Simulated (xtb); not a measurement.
Cl5W (SMILES [Cl][W]([Cl])([Cl])([Cl])[Cl]), doublet, geometry from GFN2-xTB (such geometries of metal compounds can be far from the true shape) (the multiplicity is a formal guess).

Input for xtb:
```
$ xtb mol.xyz --gfn 1 --uhf 1 --gbsa acetonitrile --json

# file mol.xyz
6

W     -0.00000000    -0.00000000    -0.00000000
Cl     1.86471109    -0.42629472    -1.13039827
Cl     0.91139822    -0.99847101     1.87998987
Cl    -0.91139822     0.99847101    -1.87998987
Cl    -1.65420871    -1.48326246     0.01417471
Cl    -0.21050239     1.90955718     1.11622355
```

### Question
Predict the dipole moment from GFN1-xTB with GBSA(acetonitrile) (xtb).

### Answer
0.00 D

### Question
What total energy does GFN1-xTB with GBSA(acetonitrile) give?

### Answer
-23.754084 Ha

### Question
What partial charges in atom order does GFN1-xTB with GBSA(acetonitrile) give?

### Answer
W1 1.37, Cl2 -0.20, Cl3 -0.38, Cl4 -0.38, Cl5 -0.20, Cl6 -0.20
